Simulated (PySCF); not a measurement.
Spectrum to structure. Computed with TDDFT B3LYP/def2-SVPD, vertical, gas phase, core orbitals frozen in the response in PySCF 2.14.0, density-fitted response routines. Geometries: PBE0-D3(BJ)/def2-SVP, one conformer each.

```tsv
state	E (eV)	f	main configurations (H = HOMO, L = LUMO)
S1	5.12	0.011	H→L (97%)
S2	5.46	0.0062	H→L+1 (88%)
S3	5.58	0.0062	H-1→L (76%)
S4	5.83	0.014	H-1→L+1 (44%), H-2→L (37%)
S5	5.96	0.018	H-2→L+1 (58%), H-2→L (9%)
S6	6.06	0.0097	H→L+2 (72%)
S7	6.21	0.012	H→L+3 (91%)
S8	6.43	0.0061	H-4→L+1 (44%), H-2→L+7 (10%)
S9	6.47	0.0080	H→L+4 (55%), H→L+6 (10%), H→L+5 (8%)
S10	6.49	0.157	H-2→L (19%), H-1→L+2 (11%), H-1→L+1 (10%)
```

Triplets computed (Tamm–Dancoff): 4.72, 4.91, 5.09, 5.21 eV.

**Question.** Which structure fits? All have the formula C6H11NSi2.
A. `CC#CC#CCN([SiH3])[SiH3]`
B. `C(/[Si@H](C#N)C1CC1)=C\[SiH3]`
C. `C#CCC#C[Si@H]([SiH3])NC`
D. `[SiH3]N([SiH3])[C@@]12[C@@H]3[C@H]4[C@@H]3[C@@H]1[C@H]42`

**Answer.** C. Its S1 lies at 5.12 eV; the nearest of the others has S1 at 5.63 eV. S1 is HOMO→LUMO (97%). Löwdin shares by element: HOMO nitrogen 56%, carbon 11% or more, silicon 7% or more, hydrogen 5% or more (atoms not listed hold the other 21%); LUMO silicon 32%, carbon 30% or more (atoms not listed hold the other 38%). At the same level the other candidates give, for their lowest levels:
- `[SiH3]N([SiH3])[C@@]12[C@@H]3[C@H]4[C@@H]3[C@@H]1[C@H]42`: 5.65 eV (f 0.007); 5.68 eV (f 0.012); 5.94 eV (f 0.002); 5.98 eV (f 0.004); 6.24 eV (f 0.001); T1 5.47 eV; HOMO -6.44, LUMO 0.04 eV
- `CC#CC#CCN([SiH3])[SiH3]`: 4.50 eV (f 0.000); 4.69 eV (f 0.005); 4.75 eV (f 0.000); 5.44 eV (f 0.047); 5.77 eV (f 0.001); T1 3.74 eV; HOMO -6.68, LUMO -0.81 eV
- `N#C[Si@@H](/C=C/[SiH3])C1CC1`: 5.63 eV (f 0.016); 6.25 eV (f 0.514); 6.48 eV (f 0.058); 6.55 eV (f 0.002); 6.73 eV (f 0.009); T1 4.06 eV; HOMO -7.99, LUMO -1.51 eV

The values belong to the conformer `[CH:1]#[C:2][CH2:3][C:4]#[C:5][Si@H:6]([SiH3:7])[NH:8][CH3:9]`: C5–Si6–N8–C9 68°.

Without π bonds the low states are Rydberg-like; a valence basis with one diffuse set may place them up to an eV too high.

Run times: 4 timed runs behind this (TDDFT B3LYP/def2-SVPD; inputs of 20 atoms) took 4.7 to 15 min of wall time each, on one thread of various AMD EPYC and Arm Neoverse processors. The hosts were shared, so the times are rough.
